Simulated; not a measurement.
**Hg(NCO)2 in a box, plane waves**

DFT PBE, spin-orbit coupling, plane waves, PAW, molecule in a box. The geometry was relaxed with Gaussian bases (r2SCAN; Hg def2-SVP with ECP60, N def2-SVP, C def2-SVP, O def2-SVP).

```yaml
crystal:
  lattice:
    - [9.04, 0.0, 0.0]
    - [0.0, 10.19, 0.0]
    - [0.0, 0.0, 17.18]
  atoms:
    - { symbol: Hg, position: [0.50009181, 0.50004318, 0.49986845] }
    - { symbol: "N", position: [0.49778761, 0.44160942, 0.60921478] }
    - { symbol: C, position: [0.49977102, 0.49191168, 0.67330792] }
    - { symbol: O, position: [0.50127876, 0.53014622, 0.73780384] }
    - { symbol: "N", position: [0.50239602, 0.55847792, 0.39052212] }
    - { symbol: C, position: [0.50041261, 0.50817468, 0.32642899] }
    - { symbol: O, position: [0.49890487, 0.46994112, 0.26193248] }
basis:
  ecutwfc: 420
  ecutrho_ratio: 4
kpoints:
  mp_grid: { grid: [1, 1, 1] }
hamiltonian:
  xc: pbe
scf:
  occupations: { method: gaussian, width: 0.01 }
output:
  forces: true
  eigenvalues: true
  populations: true
  write_density: true
  write_potential: true
  elf: true
  volumetric_format: npy
magnetization:
  noncollinear: true
  spin_orbit: true
```

Command:
```sh
dft run input.yaml --threads 2 --pin off --max-ram 5120MiB --backend cpu --events-out ev --progress --plain --runs-dir out
```
It took 18 s on 2 threads of Arm Neoverse V2 (shared host), peak memory 2.1 GiB.

(1) How does the SCF go?

(2) Which levels lie next to the highest filled one (eV, counted from it)?

(3) What forces are left at this geometry, relaxed with Gaussian bases (eV/Å)?

The highest of the empty levels listed lie near the vacuum level and may be states of the box.

The forces come from the other functional as well as from the basis.

No frequency check is given that shows the relaxed geometry to be a minimum.

Answers

(1) 
```
SCF iter   1: F=—  HF=-16262.098446 eV  |F-HF|=—  |Δ(HF+E_count)|=         —  Δρ=3.27e-2
preconditioner: auto → Resta (q_TF=auto, 1.534 Å⁻¹)  ε∞=1.3  [insulator: Δε(μ)=5.002 eV  Ē_g=10.493 eV  σ=0.010 eV  W_gap=1.00  n_
spin=Noncollinear: Resta preconditioning applied to the charge; magnetization (m_x, m_y, m_z) channels mix plain (no charge-respon
SCF iter   2: F=—  HF=-16256.369181 eV  |F-HF|=—  |Δ(HF+E_count)|=    5.73e0  Δρ=1.29e-2
SCF iter   3: F=—  HF=-16255.729247 eV  |F-HF|=—  |Δ(HF+E_count)|=   6.40e-1  Δρ=6.23e-3
...
SCF iter   5: F=—  HF=-16255.698612 eV  |F-HF|=—  |Δ(HF+E_count)|=   8.87e-7  Δρ=1.10e-3
SCF iter   6: F=—  HF=-16255.694972 eV  |F-HF|=—  |Δ(HF+E_count)|=   3.64e-3  Δρ=2.41e-4
SCF iter   7: F=—  HF=-16255.694882 eV  |F-HF|=—  |Δ(HF+E_count)|=   9.03e-5  Δρ=8.02e-5
SCF iter   8: F=—  HF=-16255.694996 eV  |F-HF|=—  |Δ(HF+E_count)|=   1.14e-4  Δρ=1.52e-5
SCF iter   9: F=-16255.694997 eV  HF=-16255.694997 eV  |F-HF|=2.47e-8  |Δ(HF+E_count)|=   8.40e-7  Δρ=3.99e-6
```

(2) Filled: -3.38, -3.38, -0.73, -0.73, -0.59, -0.59, -0.49, -0.49, 0.00, 0.00. Empty: 4.19, 4.19, 5.01, 5.01, 5.56, 5.56, 6.14, 6.14.

(3) 
```
Hg   0.00  0.00  0.00
N   -0.01 -0.19 -0.24
C    0.00  0.05 -0.37
O    0.00  0.12  0.44
N    0.01  0.19  0.24
C    0.00 -0.05  0.37
O    0.00 -0.12 -0.44
```
